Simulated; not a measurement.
Reactions of C2H9AlGe (`[AlH2][CH2][CH2][GeH3]`).

Gas-phase electronic energies from the program, PBE0-D4/def2-TZVP geometries. CCSD(T)/CBS is the MP2 limit (def2-TZVPP, def2-QZVPP) plus CCSD(T) − MP2 in def2-TZVPP, frozen cores. This one scheme is used for every species, atoms too. DFT in def2-TZVPP. Open shells (•) are unrestricted, without spin–orbit coupling. Spin–orbit coupling would lower the free atoms: a little for Al, C; clearly for Ge. Elements past krypton have def2 core potentials. Bonds to Br, Ge, In, Te are less sure, by a few kJ/mol each and by 10 to 20 or more in all where they break to atoms, as the def2 sets lack core-valence functions. Scalar relativity is left out up to krypton. Each species was taken in one conformer, which may not be the lowest. Close contacts that the SMILES don't draw, and that count in the energies: Al···F 1.99 Å in `[F][Al]([F])[S][AlH2]`.

| reaction | CCSD(T)/CBS(def2) (kJ/mol) |
| --- | --- |
| `[AlH2][CH2][CH2][GeH3]` + `N[SiH](Cl)BF` → `N[SiH](Cl)[GeH3]` + `FBC[CH2][AlH2]` | -65 |
| `[AlH2][CH2][CH2][GeH3]` + `[CH3][In]([NH2])[TeH]` → `[CH3][In]([NH2])[GeH3]` + `[AlH2][CH2]C[TeH]` | ? |
| `[AlH2][CH2][CH2][GeH3]` + `[F][Al]([F])[SH]` → `[F][Al]([F])[S][AlH2]` + `C[CH2][GeH3]` | -165 |
| `[AlH2][CH2][CH2][GeH3]` + `O[SiH3]` → `[SiH3][O][GeH3]` + `C[CH2][AlH2]` | -50 |
| `[AlH2][CH2][CH2][GeH3]` → Al• + 2 C• + Ge• + 9 H• | 4143 |
| `[AlH2][CH2][CH2][GeH3]` + `BC(=C)O` → `BC(=C)[O][GeH3]` + `C[CH2][AlH2]` | -33 |
| `[AlH2][CH2][CH2][GeH3]` + `BO` → `OB[CH2][AlH2]` + `[CH3][GeH3]` | -95 |
| `[AlH2][CH2][CH2][GeH3]` + `N[SiH2]S` → `N[SiH2][S][GeH3]` + `C[CH2][AlH2]` | -68 |
| `[AlH2][CH2][CH2][GeH3]` + HBr → `[GeH3][CH2]CBr` + `[AlH3]` | ? |
| `[AlH2][CH2][CH2][GeH3]` + HBr → `[AlH2][CH2]CBr` + GeH₄ | ? |

Q: Fill in the missing values. (Estimate.)

A: Computed: `[AlH2][CH2][CH2][GeH3]` + `[CH3][In]([NH2])[TeH]` → `[CH3][In]([NH2])[GeH3]` + `[AlH2][CH2]C[TeH]`: +89.4 kJ/mol; `[AlH2][CH2][CH2][GeH3]` + HBr → `[GeH3][CH2]CBr` + `[AlH3]`: +33.3 kJ/mol; `[AlH2][CH2][CH2][GeH3]` + HBr → `[AlH2][CH2]CBr` + GeH₄: +23.7 kJ/mol.

Largest T1 diagnostic: 0.018, for Al•.

Wall-clock times of runs on species here (2 to 13 atoms): PBE0-D4/def2-TZVPP single point (25 runs), 0.35 to 15 s each on 2 to 4 threads, plus one NVIDIA H100 GPU for one of the runs; PBE0-D4/def2-TZVP vibrational analysis (19 runs), 3.5 s to 6.5 min each on 2 to 4 threads, plus one NVIDIA H100 GPU for 2 of the runs. They ran on various AMD EPYC, Arm Neoverse and Intel Xeon processors (where recorded). Some hosts and some GPUs were shared, so the times are rough. The program was a development build.
